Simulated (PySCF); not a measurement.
PySCF job for Ga(H)2(OH)(OH2) (GaH5O2), SMILES O.[OH][GaH2] (of its parts, which are bonded in the computed structure), neutral, multiplicity 1, C-PCM-PBE0/def2-SVP. The structure is a stationary point at B3LYP-D3(BJ)/def2-SVP.

```python
import numpy as np
from pyscf import gto, scf, dft
from pyscf.solvent import pcm

mol = gto.M(
    atom='''
    Ga    0.47614617   -0.26595637   -0.15582371
    H     0.83731484   -1.58364888    0.61433519
    H     1.44092133    0.73675933   -0.88075485
    O    -1.26997700   -0.15234191   -0.79050900
    H    -1.77139758   -0.97686729   -0.79977505
    O    -0.45560853    1.05101582    1.29113912
    H    -1.24518786    0.89502045    0.70809273
    H    -0.21749792    1.98399243    1.18359588
    ''',
    basis='def2-SVP',
    charge=0,
    spin=0,
    max_memory=1600,
    verbose=3,
)
mf = dft.RKS(mol, xc='pbe0').density_fit(auxbasis='def2-universal-jkfit')
mf.grids.level = 3
mf.conv_tol = 1e-9
mf.max_cycle = 100
mf.kernel()
res = {}
for name, eps in {'water': 78.355, 'dichloromethane': 8.93, 'toluene': 2.3741}.items():
    s = mf.PCM()
    s.with_solvent.method, s.with_solvent.eps, s.with_solvent.lebedev_order = 'C-PCM', eps, 29
    s.kernel(mf.make_rdm1())
    res[name] = (s.e_tot, eps, s.dip_moment(), s.mo_energy, s.converged)
    print(f'{name}: electrostatic solvation free energy {(s.e_tot - mf.e_tot) * 627.509474:.3f} kcal/mol')
```

Log of the run:

```
converged SCF energy = -2077.55558517694

WARN: PCM is an experimental feature. It is still in testing.
Features and APIs may be changed in the future.

converged SCF energy = -2077.56876363085
Dipole moment(X, Y, Z, Debye): -1.03294,  1.28050,  1.05543
water: electrostatic solvation free energy -8.270 kcal/mol

WARN: PCM is an experimental feature. It is still in testing.
Features and APIs may be changed in the future.

converged SCF energy = -2077.56732625398
Dipole moment(X, Y, Z, Debye): -1.00726,  1.25580,  1.03524
dichloromethane: electrostatic solvation free energy -7.368 kcal/mol

WARN: PCM is an experimental feature. It is still in testing.
Features and APIs may be changed in the future.

converged SCF energy = -2077.56301880309
Dipole moment(X, Y, Z, Debye): -0.93525,  1.18465,  0.97677
toluene: electrostatic solvation free energy -4.665 kcal/mol
```

Self-consistency was reached.

Cost: roughly 40 core-seconds.
